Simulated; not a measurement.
All-electron atom: Am V in [Xe] 4f14 5d10 5f5 6s1.5 6p6 6f0.5 (fractional occupations, a model configuration). All-electron calculation, Dirac Kohn-Sham, PBEsol, spin-unpolarised, spherical densities, point nucleus; open shells are shared between the two j in proportion to 2j + 1. Program: a radial shooting solver on a logarithmic mesh with Libxc functionals. Some entries of the table are withheld. Estimate them.

orbital      occ.  eigenvalue (eV)  <r> (bohr)  <r^2> (bohr^2)
1s1/2           2        -125346.3     0.01299       0.0002383
2s1/2           2        -23736.44     0.05372        0.003493
2p1/2           2        -22906.21     0.04333        0.002392
2p3/2           4        -18409.56     0.05398        0.003554
3s1/2           2        -6089.099      0.1401         0.02263
3p1/2           2        -5713.145      0.1314         0.02028
3p3/2           4        -4668.221      0.1505         0.02636
3d3/2           4        -4083.248      0.1295             (1)
3d5/2           6        -3875.311      0.1351             (2)
4s1/2           2        -1615.828      0.3036          0.1043
4p1/2           2        -1445.189      0.3015          0.1036
4p3/2           4        -1168.198      0.3389          0.1304
4d3/2           4        -899.6955      0.3342          0.1287
4d5/2           6        -849.3480      0.3452          0.1371
4f5/2           6        -495.8513      0.3313          0.1282
4f7/2           8        -482.3645      0.3367          0.1322
5s1/2           2        -400.8510      0.6258          0.4380
5p1/2           2        -332.9718      0.6484             (3)
5p3/2           4        -264.4721      0.7275             (4)
5d3/2           4        -165.3992      0.8043          0.7341
5d5/2           6        -155.1213      0.8314          0.7842
6s1/2         1.5         -95.5739       1.344           2.011
6p1/2           2         -74.7082       1.473           2.424
6p3/2           4         -62.0785       1.669           3.108
5f5/2     2.14286         -49.0097       1.159           1.590
5f7/2     2.85714         -47.5942       1.183           1.657
6f5/2    0.214286         -17.0714       3.874           16.84
6f7/2    0.285714         -16.9494       3.913           17.17

Answer. 
(1) 3d3/2 <r^2> (bohr^2): 0.01970
(2) 3d5/2 <r^2> (bohr^2): 0.02130
(3) 5p1/2 <r^2> (bohr^2): 0.4722
(4) 5p3/2 <r^2> (bohr^2): 0.5939

Run time: the calculation behind this took 0.32 s on one thread (processor not recorded).
